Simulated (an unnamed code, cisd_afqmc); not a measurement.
System: HBr, charge 0, singlet. HBr (bromane, SMILES Br).
B3LYP-D3(BJ)/def2-TZVP minimum from the unnamed code:
```
Br
H 1 1.4248
```

Atomisation energy term by term, kcal/mol (programs: unnamed code, cisd_afqmc). UHF or UKS for unpaired electrons; spin-orbit terms are left out. Cores are frozen in correlated methods (noble-gas shells, and filled d and f shells in the p block). No relativity. The Monte Carlo rows (phaseless AFQMC, CISD trial, step 0.005/hartree) carry one-sigma bars that omit the constraint's bias. Outlying blocks are dropped, and bars are widened where a walk drifts. Over all cases where full CI ran beside it in this data, AFQMC minus full CI had a median of +0.1 mEh and passed +0.4 mEh in a tenth of the cases. CBS(X,Y): correlation extrapolated as X^-3, Hartree-Fock from the larger set (Q,5: extrapolated as (X+1)exp(-9√X)). A bracket is a step between two methods taken in the basis named. For partners of very few electrons the exact lower level stands in for a higher one. Spin-orbit terms, left out, reach several kcal/mol for Br and I, and more for heavier atoms.

```csv
term,basis,kcal/mol
Hartree-Fock,"CBS(cc-pVQZ,cc-pV5Z)",65.01
CCSD correlation,"CBS(cc-pVQZ,cc-pV5Z)",27.03
(T),"CBS(cc-pVQZ,cc-pV5Z)",1.45
CCSDT(Q) - CCSD(T),cc-pV5Z,0.03
CCSDTQ - CCSDT(Q),cc-pVTZ,0.00
minus zero-point energy,"B3LYP-D3(BJ)/def2-TZVP, harmonic",-3.74
sum: D0,,89.8
```

The step beyond CCSD(T) by other levels: CCSDTQ in cc-pVDZ 0.09; AFQMC/CISD in cc-pVDZ 0.16 ± 0.09; CCSDT(Q) in cc-pVDZ 0.10; CCSDTQ in cc-pVTZ 0.04; AFQMC/CISD in cc-pVTZ 0.22 ± 0.15; CCSDT(Q) in cc-pVTZ 0.04; AFQMC/CISD in cc-pVQZ 0.56 ± 0.23; CCSDT(Q) in cc-pVQZ 0.03 kcal/mol.
